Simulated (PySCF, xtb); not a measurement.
Constitutional and geometric isomers with formula CH3BN2. All species are isolated molecules in the gas phase. One relaxed conformer stands for each flexible species; it need not be the lowest. Strings in code marks are SMILES.

Quantity: electronic energy of isomers of CH3BN2 relative to `N#CBN`, in kcal/mol.

Level 1: r2SCAN-D4/def2-TZVP (PySCF)
Level 2: PBE/6-31G* // r2SCAN-D4/def2-TZVP (PySCF)
Level 3: HF/6-31G* // r2SCAN-D4/def2-TZVP (PySCF)
Level 4: GFN2-xTB (xtb)

| species | level 1 | level 2 | level 3 | level 4 |
|---|---|---|---|---|
| `BN=C=N` | 26.0 | 22.0 | 34.2 | -17.5 |
| `N=C=BN` | 58.4 | 57.3 | 76.0 | 46.6 |
| `[H]/N=C\B=N` | 35.2 | 34.2 | 45.2 | 17.6 |
| `BNC#N` | 26.9 | 23.6 | 24.1 | -11.1 |
| `[H]/N=C\N=B` | 33.4 | 28.5 | 39.9 | -6.37 |
